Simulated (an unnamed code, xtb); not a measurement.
One start relaxed at several levels (xtb for GFN2-xTB, else the unnamed code in def2-TZVP; correlated levels with the program's default frozen cores; the unnamed code runs restricted): GeH2Si2, drawn as [SiH]1=[SiH][Ge]1.

```xyz
5

Ge    -1.8104     0.3290     0.4027
Si     0.0716     0.7670    -0.7476
Si     0.1103    -0.8001     0.7071
H      0.7720     1.5613    -1.7677
H      0.8566    -1.8572     1.4055
```
Charge 0, spin multiplicity 1.

MP2 started from a stationary point reached with PBE/def2-TZVP. Bonds are judged by distance (1.2 times the sum of covalent radii, 1.32 for bridging hydrogen, 1.5 where pieces are held stiffly; atoms across a flat four-ring of two O, N, S or halogen bridges, and doubly bridged s-block atoms, are not joined).

```tsv
level	first stationary point	lowering from it (kcal/mol)	final structure	point group	Ge–Si bonds (Å)	Si–Si bonds (Å)	Si–H bonds (Å)	lowest mode (cm⁻¹)	rough cost (core-s, shared machine)
GFN2-xTB	minimum	0.0	same bonds	C2v	2.334	2.228	1.478	200	-
PBE	minimum	0.0	same bonds	C2v	2.393	2.146	1.505	293	20
PBE0	minimum	0.0	same bonds	C2v	2.368	2.127	1.491	313	40
MP2	minimum	0.0	same bonds	C2v	(withheld)	(withheld)	(withheld)	(withheld)	80 (from a pre-relaxed start)
```

Question: Estimate the withheld MP2 entries.

Answer: 
- MP2, Ge–Si bonds (Å): 2.365
- MP2, Si–Si bonds (Å): 2.139
- MP2, Si–H bonds (Å): 1.483
- MP2, lowest mode (cm⁻¹): 322

GFN2-xTB: Another start of this set ends 0.93 kcal/mol lower at this level (bonds 1 Ge–H, 1 Ge–Si, 1 H–Si, 1 Si–Si; C1).
